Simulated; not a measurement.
Results of a calculation; reference values are marked as such.
All-electron atom: the ytterbium ion Yb2+ in [Xe] 4f14.

Code: a radial shooting solver on a logarithmic mesh with Libxc functionals. Model: Dirac Kohn-Sham, PBE, spin-unpolarised, spherical densities, point nucleus.

Energy parts (eV):
total: -383007.59
kinetic: 425595.74
electron-nucleus: -950249.92
Hartree: 149656.14
exchange-correlation: -8009.55

Orbitals (lengths in bohr, moments of r in powers of bohr):
[
 {"orbital": "1s1/2", "occ.": "2", "eigenvalue (eV)": "-61183.42", "<r^2>": "0.0005298", "<r^4>": "7.553e-07", "<r>": "0.01966"},
 {"orbital": "2s1/2", "occ.": "2", "eigenvalue (eV)": "-10371.65", "<r^2>": "0.008150", "<r^4>": "0.0001156", "<r>": "0.08274"},
 {"orbital": "2p1/2", "occ.": "2", "eigenvalue (eV)": "-9892.204", "<r^2>": "0.005860", "<r^4>": "0.00007038", "<r>": "0.06872"},
 {"orbital": "2p3/2", "occ.": "4", "eigenvalue (eV)": "-8845.073", "<r^2>": "0.007072", "<r^4>": "0.00009810", "<r>": "0.07622"},
 {"orbital": "3s1/2", "occ.": "2", "eigenvalue (eV)": "-2348.870", "<r^2>": "0.05358", "<r^4>": "0.004342", "<r>": "0.2162"},
 {"orbital": "3p1/2", "occ.": "2", "eigenvalue (eV)": "-2137.568", "<r^2>": "0.04945", "<r^4>": "0.003875", "<r>": "0.2061"},
 {"orbital": "3p3/2", "occ.": "4", "eigenvalue (eV)": "-1915.301", "<r^2>": "0.05619", "<r^4>": "0.004959", "<r>": "0.2201"},
 {"orbital": "3d3/2", "occ.": "4", "eigenvalue (eV)": "-1556.211", "<r^2>": "0.04401", "<r^4>": "0.003443", "<r>": "0.1935"},
 {"orbital": "3d5/2", "occ.": "6", "eigenvalue (eV)": "-1507.655", "<r^2>": "0.04587", "<r^4>": "0.003714", "<r>": "0.1978"},
 {"orbital": "4s1/2", "occ.": "2", "eigenvalue (eV)": "-473.7841", "<r^2>": "0.2690", "<r^4>": "0.1054", "<r>": "0.4878"},
 {"orbital": "4p1/2", "occ.": "2", "eigenvalue (eV)": "-388.3237", "<r^2>": "0.2800", "<r^4>": "0.1176", "<r>": "0.4957"},
 {"orbital": "4p3/2", "occ.": "4", "eigenvalue (eV)": "-338.0330", "<r^2>": "0.3176", "<r^4>": "0.1514", "<r>": "0.5281"},
 {"orbital": "4d3/2", "occ.": "4", "eigenvalue (eV)": "-197.6383", "<r^2>": "0.3562", "<r^4>": "0.2079", "<r>": "0.5536"},
 {"orbital": "4d5/2", "occ.": "6", "eigenvalue (eV)": "-188.4866", "<r^2>": "0.3711", "<r^4>": "0.2259", "<r>": "0.5651"},
 {"orbital": "5s1/2", "occ.": "2", "eigenvalue (eV)": "-69.5964", "<r^2>": "1.646", "<r^4>": "4.070", "<r>": "1.208"},
 {"orbital": "5p1/2", "occ.": "2", "eigenvalue (eV)": "-46.5282", "<r^2>": "2.114", "<r^4>": "7.053", "<r>": "1.363"},
 {"orbital": "5p3/2", "occ.": "4", "eigenvalue (eV)": "-40.3975", "<r^2>": "2.482", "<r^4>": "9.766", "<r>": "1.476"},
 {"orbital": "4f5/2", "occ.": "6", "eigenvalue (eV)": "-18.3512", "<r^2>": "0.8086", "<r^4>": "2.205", "<r>": "0.7696"},
 {"orbital": "4f7/2", "occ.": "8", "eigenvalue (eV)": "-17.0316", "<r^2>": "0.8611", "<r^4>": "2.593", "<r>": "0.7902"}
]

The highest occupied level is 4f7/2 at -17.032 eV. Summed over all electrons, <r^2> = 36.15 bohr^2, which gives a Langevin (diamagnetic) susceptibility term of -28.6 x 10^-6 cm^3/mol. The density falls to 0.001 e/bohr^3 at r = 3.30 bohr.

Timing: the run behind this needed 0.17 s of wall time on one thread (processor not recorded).
